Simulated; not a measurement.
All-electron atom: H in 1s1.

Method: scalar-relativistic Kohn-Sham, BP86, spin-polarised, spherical densities, finite nucleus; open shells are filled with parallel spins first; Gaussian nuclear charge, rms radius 0.8783 fm; computed with a radial shooting solver on a logarithmic mesh with Libxc functionals.

Energy parts (Ry):
| part | energy |
|---|---|
| total | -1.00066 |
| kinetic | 0.98271 |
| electron-nucleus | -1.98181 |
| Hartree | 0.61274 |
| exchange-correlation | -0.61431 |

Orbitals (lengths in bohr, moments of r in powers of bohr; <r^-3> diverges for s and p1/2):
orbital  occ.  eigenvalue (Ry)  <r^-3>   <1/r>  <r^4>
1s up       1         -0.56054       -  0.9909  27.46

The highest occupied level is 1s up at -7.626 eV. The density falls to 0.001 e/bohr^3 at r = 2.92 bohr. Spin moment in Bohr magnetons: 1. The electron density at the nucleus is 0.3255 e/bohr^3 (large components only). The spin density at the nucleus is 0.3255 e/bohr^3 (1s 0.3255). For comparison, the ionisation energy in NIST's Atomic Spectra Database is 13.598 eV (theoretical). In exact Kohn-Sham theory the highest level is minus the ionisation energy, but local and semilocal functionals leave it too shallow, through self-interaction and a potential that decays too fast; potentials with the right tail come closer.

Cost: the run behind this needed 0.11 s on one thread (processor not recorded).
